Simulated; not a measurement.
Coupled-cluster diagnostics for diborane tri F (B2H3F3).

Geometry of the singlet (r2SCAN-D4/def2-SVP):

```xyz
8

B    -0.1276    0.4408    0.7734
F     0.9461    0.8023    1.4683
F    -1.3472    0.7298    1.2252
H    -0.0596    0.8529   -0.5398
B     0.1236   -0.4451   -0.7822
F     1.3917   -0.6889   -1.1490
H    -0.8177   -0.7931   -1.4454
H    -0.1093   -0.8986    0.4496
```

Correlated methods freeze 5 core orbitals.

Q: Estimate the CCSD(T) correlation energy, the shares of MP2 and (T), T1 and the reference's ⟨S²⟩ for: charge 0, singlet, own geometry in def2-TZVPP; and the rough time on 4 threads of Arm Neoverse V1 on a shared host.

A: 
```
                          state       basis  correlation (eV)  MP2 share (%)  (T) share (%)     T1  ⟨S²⟩ (pure)  wall time
charge 0, singlet, own geometry  def2-TZVPP           -27.936           95.2            2.9  0.013  0.00 (0.00)       59 s
```
Customary marks for T1 are 0.02 (closed shells), 0.045 (open shells) and about 0.05 (3d metals). T1 stays under 0.02 throughout.
